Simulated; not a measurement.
Species: I4+. Configuration: [Kr] 4d8 5s2 5p3 (not the ground configuration).

Method: non-relativistic Kohn-Sham, MS2 meta-GGA, spin-polarised, spherical densities, point nucleus; open shells are filled with parallel spins first (spin-orbit coupling, left out, can overturn this in heavy ions); meta-GGA in the generalised Kohn-Sham scheme; relativity is left out, which matters for an element this heavy; computed with a radial shooting solver on a logarithmic mesh with Libxc functionals.

Energy parts (eV):
| part | energy |
|---|---|
| total | -188084.320 |
| kinetic | 188018.421 |
| electron-nucleus | -443467.066 |
| Hartree | 72080.118 |
| exchange-correlation | -4715.793 |

Orbitals (lengths in bohr, moments of r in powers of bohr; r(90%) holds 90 % of the orbital's charge):
| orbital | occ. | eigenvalue (eV) | r(90%) | <r> | <r^4> | <1/r> |
|---|---|---|---|---|---|---|
| 1s up | 1 | -31746.81 | 0.0510 | 0.02867 | 3.057e-06 | 52.49 |
| 1s down | 1 | -31746.60 | 0.0510 | 0.02867 | 3.057e-06 | 52.49 |
| 2s up | 1 | -4847.019 | 0.190 | 0.1234 | 0.0005418 | 12.05 |
| 2s down | 1 | -4846.397 | 0.190 | 0.1233 | 0.0005416 | 12.05 |
| 2p up | 3 | -4553.974 | 0.170 | 0.1052 | 0.0003535 | 12.05 |
| 2p down | 3 | -4553.352 | 0.170 | 0.1052 | 0.0003534 | 12.05 |
| 3s up | 1 | -1033.645 | 0.479 | 0.3269 | 0.02250 | 4.408 |
| 3s down | 1 | -1033.512 | 0.479 | 0.3267 | 0.02243 | 4.409 |
| 3p up | 3 | -910.1333 | 0.475 | 0.3177 | 0.02164 | 4.324 |
| 3p down | 3 | -909.7399 | 0.475 | 0.3176 | 0.02158 | 4.324 |
| 3d up | 5 | -683.2468 | 0.452 | 0.2887 | 0.01762 | 4.188 |
| 3d down | 5 | -682.3882 | 0.452 | 0.2887 | 0.01757 | 4.188 |
| 4s up | 1 | -233.2467 | 1.09 | 0.7584 | 0.6087 | 1.816 |
| 4s down | 1 | -230.1086 | 1.09 | 0.7594 | 0.6111 | 1.812 |
| 4p up | 3 | -189.1384 | 1.15 | 0.7890 | 0.7465 | 1.721 |
| 4p down | 3 | -186.0455 | 1.15 | 0.7900 | 0.7478 | 1.717 |
| 4d up | 5 | -113.9400 | 1.31 | 0.8745 | 1.289 | 1.508 |
| 4d down | 3 | -110.9080 | 1.31 | 0.8744 | 1.276 | 1.506 |
| 5s up | 1 | -63.0668 | 2.50 | 1.771 | 17.02 | 0.7318 |
| 5s down | 1 | -58.6546 | 2.52 | 1.772 | 17.43 | 0.7348 |
| 5p up | 3 | -50.8428 | 2.74 | 1.927 | 24.37 | 0.6691 |
| 5p down | 0 | -46.6974 | 2.79 | 1.952 | 26.23 | 0.6627 |
| 4f up | 0 | -33.7008 | 2.25 | 1.338 | 10.86 | 0.9674 |
| 4f down | 0 | -30.7357 | 2.27 | 1.345 | 11.57 | 0.9662 |
| 6s up | 0 | -24.5654 | 5.05 | 3.639 | 289.6 | 0.3548 |

The highest occupied level is 5p up at -50.843 eV. Virial ratio -V/T = 2.00035. Summed over all electrons, <r^2> = 34.09 bohr^2, which gives a Langevin (diamagnetic) susceptibility term of -27 x 10^-6 cm^3/mol. The electron density at the nucleus is 1.052e+05 e/bohr^3.

The calculation behind this took 0.25 s (wall time) on one thread (processor not recorded).
